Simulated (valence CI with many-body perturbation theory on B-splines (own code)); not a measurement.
## Cn XLVIII in brief

Calculated by valence CI with perturbative core correlation (CI+MBPT): five valence electrons over a frozen Dirac-Fock core [Kr] 4d10 4f14, a basis of 9 s, 9 p, 8 d, 6 f, 3 g, 1 h functions for each j, with the one-electron correlation potential Σ1 (screened to all orders), the two-electron term Σ2, the three-electron term Σ3, Breit, model QED; selected single and double excitations, second order for the rest (own B-spline code, finite nucleus).

No measured spectrum was set against this ion. As an estimate, large intervals hold to a few tenths of a per cent, small ones and those within an open d or f shell to about a per cent. The list stops below the first excitations out of the core. The start configuration was taken from a lighter ion of the sequence.

Levels are named by their leading jj configuration (3d3/2^4 stands for four electrons in 3d with j = 3/2), which in mixed levels can hold well under half, so a name can repeat and another be missing.

Rates and lifetimes use the calculated energies. Strong lines usually hold to 10 to 20 %, long lifetimes can be off by a factor of two.

(1) What is the ground level?

(2) How well does LS coupling describe the low levels?

(3) Where does the other parity begin?

(4) What is the ionisation energy?

(5) Among levels below 3021800 cm⁻¹, which E1 lines absorb most strongly from the ground level?

Answers

(1) (5s^2 5p1/2^2 5p3/2) J=3/2, composition 49 % 5s2.5p3 2P° + 27 % 5s2.5p3 2D° + 23 % 5s2.5p3 4S°, g = 1.338.

(2) Among the lowest 6 levels the leading LS term, summed over configurations, holds 64 % on average. For single configurations the figures are 64 % in LS and 100 % in jj coupling. Terms mix most in the J = 5/2 level at 1781300 cm⁻¹, where the leading one holds 36 %.

(3) At (5s^2 5p1/2^2 5d3/2) J=3/2, 1369800 cm⁻¹.

(4) 1982.1 eV.

(5) to (5s^2 5p1/2^2 5d5/2) J=5/2 at 5.614 nm, f = 0.595; to (5s^2 5p1/2^2 5d3/2) J=3/2 at 7.300 nm, f = 0.0470.

Cost: the calculation behind this took 2 min (wall time) on one thread of Arm Neoverse V1. The host was shared, so the time is rough.
